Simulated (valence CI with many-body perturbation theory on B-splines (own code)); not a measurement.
Ra⁶⁺: electric-dipole lines

Method: valence CI with perturbative core correlation (CI+MBPT): four valence electrons over a frozen Dirac-Fock core [Xe] 4f14 5d10, a basis of 11 s, 11 p, 9 d, 7 f, 5 g, 2 h, 1 i functions for each j, with the one-electron correlation potential Σ1 (screened to all orders), the two-electron term Σ2, the three-electron term Σ3, Breit, model QED; selected single and double excitations, second order for the rest, scaled by the run's own slope (own B-spline code, finite nucleus).

Against measured spectra of neutral and singly charged lanthanides and actinides this method errs by a few hundred cm⁻¹ within a configuration and by up to about 5,000 between configurations. No measured spectrum was set against this ion. As an estimate, levels hold to about 250 cm⁻¹ or 0.2 % of their energy and the worst to 1 %, as in measured heavy ions of charge 2 to 7; those with d or f electrons hold less well. Core correlation moves these levels by up to 16000 cm⁻¹, and in measured spectra 5 to 20 % of such shifts remained as error; rates that hang on mixing are uncertain with them. The list stops below the first excitations out of the core.

Lines 51 to 100 of 240 in falling wavelength, among levels below 45.668 eV, chosen from the strongest by gf and those to the six lowest levels. Wavelengths and rates use the calculated energies, so an error of 500 cm⁻¹ moves a line at 191.3 nm by 0.96 % and its rate by three times that or more. Electric multipoles are in the length gauge, E1 and E2 with the static RPA response of the core. Weak lines are less certain than strong ones. Lines between different terms over intervals too small for the method are left out, as are lines whose strength nearly cancels. The highest levels of a list are the least certain.

Levels are named by their leading jj configuration (3d3/2^4 stands for four electrons in 3d with j = 3/2), which in mixed levels can hold well under half, so a name can repeat and another be missing. Letters in brackets count levels of one name in rising energy.

```csv
λ vac (nm),Upper,Lower,A (s⁻¹),S (a.u.) with core polarisation,S without
191.3,(6s^2 6p3/2 6d5/2) J=1,(5f5/2 6s^2 6p3/2) J=1,6.39e+06,6.62e-02,7.34e-02
191.1,(6s^2 6p1/2 7p1/2) J=0,(6s^2 6p1/2 7s) J=1,6.86e+08,2.36e+00,2.52e+00
190.3,(6s 6p1/2 6p3/2^2) J=1 [a],(5f5/2 6s^2 6p1/2) J=2,1.28e+07,1.31e-01,1.43e-01
185.6,(6s^2 6p1/2 6d5/2) J=3,(5f5/2 6s^2 6p1/2) J=3,4.14e+06,9.15e-02,9.84e-02
180.4,(6s^2 6p3/2 6d5/2) J=3,(5f7/2 6s^2 6p3/2) J=3,1.03e+07,2.09e-01,2.26e-01
171.1,(5f5/2 6s 6p1/2^2) J=3,(5f7/2 6s^2 6p3/2) J=3,4.40e+06,7.61e-02,9.13e-02
170.9,(6s 6p1/2^2 6p3/2) J=2,(6s^2 6p3/2^2) J=2,1.26e+06,1.55e-02,2.38e-02
169.0,(6s 6p1/2 6p3/2^2) J=2 [b],(5f7/2 6s^2 6p1/2) J=3,2.46e+07,2.94e-01,3.21e-01
167.9,(6s^2 6p3/2 6d5/2) J=3,(5f7/2 6s^2 6p3/2) J=4,2.17e+07,3.55e-01,4.05e-01
165.4,(6s 6p3/2^3) J=2,(5f7/2 6s^2 6p3/2) J=3,5.55e+07,6.20e-01,6.73e-01
164.8,(6s 6p3/2^3) J=2,(5f5/2 6s^2 6p3/2) J=2,6.02e+06,6.64e-02,6.82e-02
163.3,(6s^2 6p1/2 7p1/2) J=1,(6s 6p1/2 6p3/2^2) J=1 [b],6.85e+07,4.42e-01,4.69e-01
160.2,(6s 6p3/2^3) J=1,(5f7/2 6s^2 6p3/2) J=2,2.34e+07,1.42e-01,1.52e-01
159.7,(6s 6p1/2^2 6p3/2) J=1,(6s^2 6p3/2^2) J=0,5.59e+05,3.37e-03,6.00e-03
156.1,(5f7/2 6s 6p1/2^2) J=4,(5f7/2 6s^2 6p3/2) J=5,2.77e+06,4.69e-02,6.83e-02
153.8,(6s^2 6p1/2 7p1/2) J=1,(6s 6p1/2 6p3/2^2) J=2 [b],2.97e+07,1.60e-01,1.60e-01
152.8,(5f7/2 6s 6p1/2^2) J=3,(5f5/2 6s^2 6p3/2) J=4,5.20e+06,6.41e-02,8.53e-02
147.3,(6s^2 6p1/2 7p3/2) J=1,(6s^2 6p1/2 7s) J=1,4.12e+08,1.95e+00,2.04e+00
145.5,(6s^2 6p1/2 7p3/2) J=2,(6s^2 6p1/2 7s) J=1,1.40e+09,1.07e+01,1.13e+01
144.2,(6s^2 6p1/2 7p3/2) J=1,(6s^2 6p1/2 7s) J=0,1.01e+09,4.50e+00,4.74e+00
137.1,(6s^2 6p3/2 7s) J=1,(5f7/2 6s^2 6p3/2) J=2,3.82e+07,1.46e-01,1.57e-01
135.0,(6s 6p1/2^2 6d3/2) J=2,(6s^2 6p1/2 7s) J=1,2.43e+07,1.48e-01,1.58e-01
130.3,(6s^2 6p1/2 7p1/2) J=0,(6s 6p1/2 6p3/2^2) J=1 [a],2.96e+08,3.23e-01,3.33e-01
128.7,(6s^2 6p1/2 7p1/2) J=1,(6s^2 6p1/2 6d5/2) J=2,1.75e+07,5.51e-02,5.50e-02
127.5,(5f5/2 6s^2 6p3/2) J=3,(6s 6p1/2^2 6p3/2) J=2,2.43e+05,1.74e-03,2.28e-03
127.1,(6s 6p1/2^2 6p3/2) J=1,(6s^2 6p3/2^2) J=2,6.89e+06,2.09e-02,3.44e-02
120.8,(6s^2 6p1/2 7p1/2) J=1,(6s^2 6p1/2 6d3/2) J=1,3.04e+08,7.93e-01,8.11e-01
119.2,(6s^2 6p1/2 7p3/2) J=1,(6s 6p1/2 6p3/2^2) J=1 [b],6.70e+07,1.68e-01,1.73e-01
118.1,(6s^2 6p1/2 7p3/2) J=2,(6s 6p1/2 6p3/2^2) J=1 [b],1.20e+08,4.88e-01,5.24e-01
116.8,(5f5/2 6s^2 6p3/2) J=2,(6s 6p1/2^2 6p3/2) J=2,7.57e+04,2.98e-04,3.87e-04
116.5,(5f7/2 6s^2 6p3/2) J=3,(6s 6p1/2^2 6p3/2) J=2,1.24e+06,6.76e-03,8.77e-03
114.1,(6s^2 6p1/2 7p3/2) J=1,(6s 6p1/2 6p3/2^2) J=2 [b],2.15e+08,4.72e-01,4.65e-01
113.0,(6s^2 6p1/2 7p3/2) J=2,(6s 6p1/2 6p3/2^2) J=2 [b],4.47e+07,1.59e-01,1.54e-01
112.5,(5f5/2 6s^2 6p3/2) J=1,(6s 6p1/2^2 6p3/2) J=2,1.91e+03,4.03e-06,4.69e-06
111.3,(6s^2 6p1/2 7p1/2) J=0,(6s^2 6p1/2 6d3/2) J=1,1.73e+09,1.18e+00,1.17e+00
107.4,(6s^2 6p1/2 7p3/2) J=2,(6s 6p1/2 6p3/2^2) J=1 [a],4.30e+07,1.31e-01,1.34e-01
102.4,(5f5/2 6s 6p1/2 6p3/2) J=2,(5f5/2 6s^2 6p3/2) J=1,2.34e+07,6.21e-02,9.71e-02
101.3,(5f5/2 6s 6p1/2 6p3/2) J=3,(5f5/2 6s^2 6p3/2) J=2,3.09e+07,1.11e-01,1.74e-01
101.3,(5f7/2 6s^2 6p3/2) J=2,(6s 6p1/2^2 6p3/2) J=2,4.54e+03,1.16e-05,5.43e-06
100.7,(5f5/2 6s 6p1/2 6p3/2) J=4,(5f7/2 6s^2 6p3/2) J=3,9.74e+06,4.42e-02,6.99e-02
100.4,(5f5/2 6s 6p1/2 6p3/2) J=1,(5f5/2 6s^2 6p3/2) J=1,3.01e+07,4.50e-02,6.95e-02
100.2,(6s^2 6p1/2 7p3/2) J=1,(6s 6p1/2 6p3/2^2) J=0,3.65e+07,5.43e-02,5.78e-02
99.67,(6s^2 6p1/2 7p3/2) J=1,(6s^2 6p1/2 6d5/2) J=2,1.80e+09,2.64e+00,2.60e+00
99.53,(6s^2 6p1/2 7p1/2) J=1,(6s^2 6p1/2 6d3/2) J=2,2.53e+09,3.70e+00,3.67e+00
99.25,(5f5/2 6s 6p1/2 6p3/2) J=2,(5f7/2 6s^2 6p3/2) J=3,1.44e+07,3.49e-02,4.90e-02
99.11,(6s^2 6p1/2 7p3/2) J=2,(6s^2 6p1/2 6d5/2) J=3,1.59e+09,3.82e+00,3.72e+00
98.85,(6s^2 6p1/2 7p3/2) J=2,(6s^2 6p1/2 6d5/2) J=2,9.14e+07,2.18e-01,2.22e-01
98.80,(5f5/2 6s 6p1/2 6p3/2) J=4,(5f7/2 6s^2 6p3/2) J=5,1.04e+07,4.45e-02,6.26e-02
97.48,(5f5/2 6s 6p1/2 6p3/2) J=3,(5f7/2 6s^2 6p3/2) J=4,2.27e+07,7.27e-02,1.01e-01
97.15,(5f5/2 6s 6p1/2 6p3/2) J=1,(5f5/2 6s^2 6p3/2) J=2,5.14e+07,6.97e-02,1.02e-01
```

Run time: the calculation behind this needed 7 min of wall time on one thread of Intel Xeon at 2.3 GHz. The host was shared, so the time is rough.
